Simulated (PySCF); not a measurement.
# Vibration and rotation of CmCl

ROHF constants of CmCl, octet, about 7.0 electrons in the 5f shell (Mulliken) (basis Cm ANO-RCC-VDZP, Cl ANO-RCC-VDZP; spin-free X2C with a Gaussian nucleus; PySCF 2.14; masses 247.0703 and 34.9689 u):

- ωe: 294.1 cm⁻¹
- ωexe: 0.86 cm⁻¹
- Be: 0.082947 cm⁻¹
- αe: 0.000329 cm⁻¹
- D (centrifugal): 2.64e-08 cm⁻¹

(1) Give the vibrational terms G(v) and spacings up to v = 6.

Spin–orbit coupling is left out, which matters for elements this heavy, above all for dissociation energies. Hartree–Fock leaves out correlation, which carries a large part of most bond energies and some tenths to 1 eV of ionisation energies. The state is the lowest single determinant that the PBE0 search found; with open d or f shells the true ground state can be another one.

Results:

(1) G(v) = ωe(v+½) − ωexe(v+½)².

```tsv
v	G(v) (cm⁻¹)	G(v) − G(v−1)	Bv (cm⁻¹)
0	147		0.08278
1	439	292	0.08245
2	730	291	0.08212
3	1019	289	0.08180
4	1306	287	0.08147
5	1592	286	0.08114
6	1875	284	0.08081
```
